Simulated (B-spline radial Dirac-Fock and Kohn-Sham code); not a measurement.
**Ionisation of each subshell: Db**

System: the Db atom, configuration 1s2 2s2 2p6 3s2 3p6 3d10 4s2 4p6 4d10 4f14 5s2 5p6 5d10 5f14 6s2 6p6 6d4 7s1 (an excited configuration); nuclear rms radius 5.9599 fm (A = 268).

Input of the calculation (task.json; shells as n, l, electrons):

```json
{"items": [{
  "Z": 105,
  "q": 0,
  "cfg": [[1, 0, 2], [2, 0, 2], [2, 1, 6], [3, 0, 2], [3, 1, 6], [3, 2, 10], [4, 0, 2], [4, 1, 6], [4, 2, 10], [4, 3, 14], [5, 0, 2], [5, 1, 6], [5, 2, 10], [5, 3, 14], [6, 0, 2], [6, 1, 6], [6, 2, 4], [7, 0, 1]],
  "A": 268,
  "rrms": 5.9599,
  "do": ["binding"]
}]}
```

Run with: `python xray_run.py task.json out`

These are calculated numbers from a radial finite-basis atomic code; the model is Dirac-Fock (average of configuration) total-energy differences with a finite nucleus, the Breit interaction including its frequency dependence, and self-energy and vacuum-polarisation corrections. The model has no electron correlation. Energies are counted from the vacuum level. Subshells whose hole state is unreliable or did not converge are left out.

All terms are in eV, carry their sign (relaxation lowers the binding energy) and add up to the binding energy; ⟨r⟩ is the mean radius of the orbital in the initial state.

```
subshell  −ε (Koopmans)  relaxation    Gaunt  retardation      QED  binding energy  ⟨r⟩ (bohr)
      1s       162038.3     -123.62  -854.77        83.20  -414.29        160728.8       0.011
      2s        32143.1      -75.31  -112.75         9.34   -75.23         31889.1       0.045
   2p1/2        31136.8      -82.41  -187.27        15.23   -11.74         30870.6       0.036
   2p3/2        23559.0      -72.84  -108.34        27.99   -10.95         23394.9       0.048
      3s         8544.7      -45.32   -23.89         2.14   -17.43          8460.2       0.119
   3p1/2         8078.5      -47.38   -38.77         2.45    -3.26          7991.5       0.111
   3p3/2         6259.1      -42.09   -21.83         5.95    -3.16          6197.9       0.133
   3d3/2         5545.1      -46.41   -16.92         1.77     1.04          5484.6       0.114
   3d5/2         5212.3      -44.82   -12.01         1.92     0.27          5157.7       0.120
      4s         2394.5      -24.43    -5.99         0.55    -4.86          2359.8       0.257
   4p1/2         2173.4      -24.79    -9.77         0.57    -0.80          2138.6       0.253
   4p3/2         1663.5      -21.97    -4.91         1.52    -0.82          1637.3       0.293
   4d3/2         1319.2      -22.57    -3.11         0.27     0.31          1294.1       0.285
   4d5/2         1231.1      -21.80    -1.88         0.32     0.11          1207.9       0.297
   4f5/2          778.2      -23.22    -0.29        -0.12     0.33           754.9       0.277
   4f7/2          753.3      -22.81     0.28        -0.10     0.24           730.9       0.283
      5s          592.6      -12.41    -1.48         0.13    -1.34           577.5       0.520
   5p1/2          496.6      -12.07    -2.37         0.12    -0.19           482.1       0.533
   5p3/2          360.3      -10.31    -1.04         0.37    -0.19           349.1       0.613
   5d3/2          218.6       -9.50    -0.46         0.03     0.09           208.8       0.663
   5d5/2          198.1       -9.01    -0.18         0.05     0.04           189.0       0.690
   5f5/2          34.87       -6.95     0.16        -0.04     0.06           28.10       0.881
   5f7/2          31.28       -6.68     0.23        -0.04     0.05           24.84       0.906
   6p1/2          64.00       -4.06    -0.39         0.01    -0.03           59.53       1.231
   6p3/2          39.12       -2.91    -0.12         0.05    -0.02           36.13       1.498
      6d           5.51       -1.05     0.01         0.00     0.01            4.47       2.699
      7s           8.10       -0.50    -0.02         0.00    -0.03            7.55       3.318
```

For the deepest level, K (1s), the Breit terms make up -0.480 % of the binding energy, QED -0.258 % and orbital relaxation -0.077 %.
